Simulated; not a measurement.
N3+, configuration [He] 2s2.

Calculated with a radial shooting solver on a logarithmic mesh with Libxc functionals: scalar-relativistic Kohn-Sham, Wu-Cohen GGA, spin-unpolarised, spherical densities, finite nucleus; Fermi nuclear charge, rms radius 2.5582 fm.

Energy parts (eV):
total: -1389.353
kinetic: 1388.560
electron-nucleus: -3032.915
Hartree: 392.995
exchange-correlation: -137.993

Orbitals (lengths in bohr, moments of r in powers of bohr):
| orbital | occ. | eigenvalue (eV) | <r> |
|---|---|---|---|
| 1s | 2 | -450.1085 | 0.2291 |
| 2s | 2 | -67.9717 | 1.106 |
| 2p | 0 | -56.9230 | 1.036 |

The highest occupied level is 2s at -67.972 eV. The electron density at the nucleus is 216.4 e/bohr^3 (large components only). The density falls to 0.001 e/bohr^3 at r = 2.41 bohr. Summed over all electrons, <r^2> = 3.015 bohr^2, which gives a Langevin (diamagnetic) susceptibility term of -2.39 x 10^-6 cm^3/mol.

Timing: the calculation behind this took 0.03 s (wall time) on one thread of Arm Neoverse V2. The host was shared with other jobs, which can slow a run.
